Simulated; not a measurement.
```yaml
crystal:
  periodic: [false, false, false]
  atoms:
    - {symbol: C, position_ang: [2.010923, 0.764843, -1.230083]}
    - {symbol: C, position_ang: [1.162440, 0.173098, -0.108522]}
    - {symbol: C, position_ang: [1.728763, 0.586057, 1.254470]}
    - {symbol: B, position_ang: [-0.377202, 0.565105, -0.187633]}
    - {symbol: N, position_ang: [-0.738171, 1.856342, -0.579719]}
    - {symbol: C, position_ang: [-1.526675, -0.478973, 0.143901]}
    - {symbol: C, position_ang: [-1.638438, -1.469423, -1.019457]}
    - {symbol: C, position_ang: [-1.310587, -1.231654, 1.453824]}
    - {symbol: H, position_ang: [2.026882, 1.859618, -1.188194]}
    - {symbol: H, position_ang: [3.052517, 0.435588, -1.156450]}
    - {symbol: H, position_ang: [1.639932, 0.479963, -2.218012]}
    - {symbol: H, position_ang: [1.239262, -0.920090, -0.174384]}
    - {symbol: H, position_ang: [2.776210, 0.282605, 1.353696]}
    - {symbol: H, position_ang: [1.688318, 1.672554, 1.380427]}
    - {symbol: H, position_ang: [1.175299, 0.140229, 2.084152]}
    - {symbol: H, position_ang: [-1.693592, 2.169155, -0.611651]}
    - {symbol: H, position_ang: [-0.076663, 2.558430, -0.864866]}
    - {symbol: H, position_ang: [-2.485213, 0.054517, 0.215602]}
    - {symbol: H, position_ang: [-1.851250, -0.965527, -1.966213]}
    - {symbol: H, position_ang: [-0.708507, -2.032525, -1.147408]}
    - {symbol: H, position_ang: [-2.436874, -2.197391, -0.841961]}
    - {symbol: H, position_ang: [-0.366391, -1.784721, 1.440875]}
    - {symbol: H, position_ang: [-1.286532, -0.557862, 2.314445]}
    - {symbol: H, position_ang: [-2.109649, -1.960133, 1.626462]}
basis:
  gaussian: {orbitals: def2-SVP}
total_charge: 1
magnetization: {spin_polarized: true, initial_magnetization: 7}
hamiltonian: {xc: {name: LC-wPBE}}
```

```sh
$ dft run in.yaml --threads 4 --pin off --events-out ev --progress --plain --max-ram 66560MiB --backend cpu
```

Shortened log:

```
Functional definition: LC-wPBE
2202 factors; their error is unknown
704 factors; integrals over basis functions are off by at most 1.5e-5 eV
mean field evaluation 1: about -8594.3117 eV, gradient 4.0e1 eV
mean field evaluation 2: about -8599.7224 eV, gradient 2.9e1 eV
mean field evaluation 4: about -8604.1931 eV, gradient 3.2e0 eV
mean field evaluation 8: about -8604.6178 eV, gradient 7.3e-1 eV
mean field evaluation 16: about -8604.9252 eV, gradient 3.2e-1 eV
mean field evaluation 32: about -8604.8644 eV, gradient 5.3e-3 eV
mean field evaluation 64: about -8604.8644 eV, gradient 2.6e-5 eV
mean field -8604.86439174 eV, -316.2229338098 hartree, gradient 1.8e-5 eV, S^2 15.765786; 6 other end points of the search recorded, 0 dependent functions left out
reference -8604.86439175 eV, -316.2229338103 hartree; 35, 28 occupied and 157, 164 virtual orbitals, 2202 factors
Total energy: -8604.86439175 eV, -316.2229338103 hartree
```

(1) What is wrong with this run?

Answers

(1) The spin is set far too high for this molecule. The run converged. The result belongs to that input, not to the molecule as meant.
